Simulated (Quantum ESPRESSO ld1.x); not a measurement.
Species: Th II. Configuration: [Rn] 6d1 7p2 (not the ground configuration). Method: scalar-relativistic Kohn-Sham, LDA (Slater exchange, Perdew-Wang correlation), spin-polarised, spherical densities, point nucleus; open shells are filled with parallel spins first; computed with ld1.x of Quantum ESPRESSO 7.5.

Normalised radial functions P(r) = r R(r), r in bohr:

r          7p down
0.0006544   0.0004
0.0007741   0.0005
0.0009084   0.0006
0.001066    0.0008
0.001251    0.0010
0.00148     0.0014
0.001737    0.0018
0.002038    0.0023
0.002392    0.0029
0.002829    0.0038
0.00332     0.0049
0.003896    0.0063
0.004572    0.0081
0.005408    0.0104
0.006347    0.0131
0.007448    0.0165
0.00874     0.0205
0.01034     0.0255
0.01213     0.0311
0.01424     0.0372
0.01671     0.0437
0.01977     0.0503
0.0232      0.0557
0.02722     0.0591
0.03194     0.0592
0.03779     0.0542
0.04434     0.0431
0.05204     0.0250
0.06107     0.0005
0.07224    -0.0296
0.08477    -0.0573
0.09948    -0.0772
0.1167     -0.0816
0.1381     -0.0633
0.1621     -0.0234
0.1902      0.0308
0.2232      0.0833
0.264       0.1144
0.3098      0.1039
0.3636      0.0500
0.4266     -0.0336
0.5047     -0.1212
0.5923     -0.1682
0.695      -0.1534
0.8156     -0.0730
0.9648      0.0574
1.132       0.1823
1.329       0.2620
1.559       0.2639
1.844       0.1720
2.165       0.0126
2.54       -0.1787
2.981      -0.3568
3.526      -0.4881
4.138      -0.5377
4.856      -0.5115
5.698      -0.4259
6.741      -0.3037
7.91       -0.1889
9.283      -0.0994
10.89      -0.0433
12.89      -0.0144
15.12      -0.0040

7p down (empty): eigenvalue -6.322 eV, 5 radial nodes at r = 0.0612, 0.174, 0.402, 0.900, 2.19 bohr, <r> = 4.75 bohr, 90 % of the charge inside 6.83 bohr.

Timing: the run behind this needed 2 s (wall time) on one thread (processor not recorded).
